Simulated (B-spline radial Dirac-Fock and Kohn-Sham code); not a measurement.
Calculated with a B-spline atomic structure program, using multi-electron Dirac-Fock with separately optimised hole states, Breit and Lamb-shift corrections added in first order. Free neutral atoms.

Q: Order these X-ray lines by photon energy, lowest first.
A. Cr Kα2
B. Er Lγ4
C. Nd Lγ4
D. Fm Mγ
E. Er Lγ1
F. Nd Lβ4

A: D (4410.3 eV), A (5405.4 eV), F (5727.4 eV), C (7111.7 eV), E (9079.6 eV), B (9728.6 eV).
